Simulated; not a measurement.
`CO[SiH](O)O` + `C[SiH](C)S[SiH2]Cl` → `O[SiH](O)S[SiH2]Cl` + `CO[SiH](C)C`  (redistribution)

Calculated with an electronic-structure code (gas phase, PBE0-D4/def2-TZVP geometries, no zero-point term in ΔE). CBS: MP2 limit from def2 TZ/QZ plus the TZ coupled-cluster correction, frozen cores. DFT in def2-TZVPP. B3LYP here is the variant with VWN-RPA as its local correlation; programs differ in this. One conformer a species, not always the lowest.

`CO[SiH](O)O`:

```xyz
11

C     1.646   -0.487    0.350
O     0.255   -0.506    0.583
Si   -0.849    0.127   -0.444
O    -0.759    1.747   -0.612
O    -2.306   -0.260    0.185
H     1.892   -0.841   -0.657
H     2.052    0.522    0.473
H     2.125   -1.148    1.075
H    -0.623   -0.403   -1.804
H    -1.098    2.285    0.105
H    -2.335   -1.036    0.747
```

`C[SiH](C)S[SiH2]Cl`:

```xyz
15

C     1.785    1.100    0.199
Si    0.959   -0.482   -0.332
C     0.073   -1.313    1.082
S    -0.363   -0.094   -2.007
Si   -2.172    0.384   -1.040
Cl   -1.996    1.969    0.271
H     2.297    1.570   -0.643
H     1.050    1.806    0.590
H     2.523    0.897    0.981
H     1.960   -1.410   -0.924
H    -0.450   -2.214    0.755
H     0.808   -1.602    1.839
H    -0.648   -0.645    1.558
H    -3.130    0.774   -2.096
H    -2.696   -0.740   -0.233
```

`O[SiH](O)S[SiH2]Cl`:

Z-matrix (Å, degrees):
```
Si
O 1 1.626
S 1 2.149 2 113.4
O 1 1.634 2 108.5 3 117.6
H 1 1.475 2 105.2 3 -119.7
H 2 0.959 1 118.3 3 -61.9
Si 3 2.121 1 97.7 2 -86.4
H 4 0.959 1 117.8 2 -161.6
Cl 7 2.054 3 111.9 1 -83.6
H 7 1.479 3 110.8 1 36.0
H 7 1.478 3 107.1 1 158.5
```

`CO[SiH](C)C`:

Z-matrix (Å, degrees):
```
C
O 1 1.404
H 1 1.097 2 111.7
H 1 1.097 2 111.7 3 121.5
H 1 1.092 2 108.5 3 -119.2
Si 2 1.650 1 123.0 3 -69.9
C 6 1.867 2 111.3 1 63.6
C 6 1.858 2 106.3 1 -174.3
H 6 1.496 2 108.5 1 -55.2
H 7 1.093 6 111.1 2 60.4
H 7 1.094 6 110.4 2 -179.7
H 7 1.093 6 111.6 2 -60.3
H 8 1.093 6 110.7 2 -61.8
H 8 1.092 6 110.8 2 58.2
H 8 1.093 6 110.8 2 178.2
```

```json
{"level": "B3LYP-D4", "ΔE (kcal/mol)": "5.4"}
{"level": "ωB97M-V", "ΔE (kcal/mol)": "5.3"}
{"level": "PBE", "ΔE (kcal/mol)": "3.9"}
{"level": "r2SCAN", "ΔE (kcal/mol)": "4.5"}
```

(1) What does CCSD(T)/CBS give? (Estimate.)

Largest T1 diagnostic among the species: 0.011.

## Answers

(1) The calculation gave: +5.6 kcal/mol. The listed levels differ from it by -0.2, -0.3, -1.7, -1.1 kcal/mol.

In def2-TZVPP, CCSD(T) changes the Hartree–Fock value by +1.1 kcal/mol (the triples alone add +0.2 kcal/mol) and MP2 changes it by +1.4 kcal/mol. The D4 term adds +1.5 kcal/mol with B3LYP and +0.9 kcal/mol with PBE0; it sums over pairs of atoms, weighted by their polarisabilities, and B3LYP, whose exchange is more repulsive, gets the larger term.

CCSD(T)/CBS has its own doubt, a few kJ/mol and more with outer-core shells, so smaller differences from it don't rank the levels.

Wall-clock times of runs on species here (11 to 15 atoms): PBE0-D4/def2-TZVPP single point (4 runs), 4.1 to 15 s each on 2 to 4 threads, plus one NVIDIA H100 GPU for one of the runs; B97M-V/def2-TZVPP single point (3 runs), 7.5 to 25 s each on 2 to 4 threads; B3LYP-D4/def2-TZVPP single point (4 runs), 6 to 22 s each on 2 to 4 threads, plus one NVIDIA H100 GPU for one of the runs; PBE0-D4/def2-TZVP relaxation (4 runs), 32 s to 1.7 min each on 2 to 4 threads, plus one NVIDIA H100 GPU for 2 of the runs; CCSD(T)/def2-TZVPP single point (4 runs), 6.5 s to 10 min each on 2 to 4 threads, plus one NVIDIA H100 GPU for 2 of the runs; PBE0-D4/def2-TZVP vibrational analysis (3 runs), 99 s to 3.8 min each on 2 to 4 threads, plus one NVIDIA H100 GPU for one of the runs. The processor was AMD EPYC 7R13 (where recorded). Some hosts and some GPUs were shared with other jobs. The program was a development build.
